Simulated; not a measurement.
Es III, 97 electrons, occupied as [Rn] 5f11. Calculated with a radial shooting solver on a logarithmic mesh with Libxc functionals: Dirac Kohn-Sham, LDA (Slater exchange, Perdew-Wang correlation), spin-unpolarised, spherical densities, finite nucleus; open shells fill j = l - 1/2 first; Fermi nuclear charge, rms radius 5.85 fm.

Radial electron density D(r) = 4 pi r^2 rho(r):

```
   r/bohr * D(r) (the largest magnitude, 194, reaches the edge; | marks zero)
0.0009512 |        *
 0.001107 |          *
 0.001299 |            *
 0.001525 |               *
 0.001775 |                  *
 0.002083 |                     *
 0.002445 |                         *
 0.002846 |                            *
  0.00334 |                                *
 0.003888 |                                    *
 0.004563 |                                       *
 0.005355 |                                          *
 0.006234 |                                            *
 0.007315 |                                             *
 0.008585 |                                            *
 0.009994 |                                           *
  0.01173 |                                         *
  0.01376 |                                       *
  0.01602 |                                      *
   0.0188 |                                       *
  0.02206 |                                          *
  0.02569 |                                              *
  0.03014 |                                                   *
  0.03537 |                                                      *
  0.04118 |                                                      *
  0.04833 |                                                  *
  0.05671 |                                              *
  0.06602 |                                            *
  0.07748 |                                              *
  0.09019 |                                                   *
   0.1058 |                                                      *
   0.1242 |                                                  *
   0.1446 |                                           *
   0.1697 |                                    *
   0.1991 |                                   *
   0.2318 |                                      *
    0.272 |                                       *
   0.3192 |                                 *
   0.3717 |                        *
   0.4361 |                *
   0.5118 |             *
   0.5958 |             *
   0.6992 |            *
   0.8206 |         *
   0.9553 |       *
    1.121 |     *
    1.315 |   *
    1.531 |  *
    1.797 | *
    2.092 |*
    2.455 |*
    2.881 *
    3.354 *
    3.936 *
    4.619 *
    5.377 *
    6.311 *
```

D(r) has 4 maxima, at r = 0.00761, 0.0377, 0.107, 0.259 bohr, and minima at 0.0163, 0.0666, 0.187 bohr, inside which lie 2.12, 10.82, 30.32 electrons.

The calculation behind this took 0.2 s (wall time) on one thread of Arm Neoverse V2. The host was shared, so the time is rough.
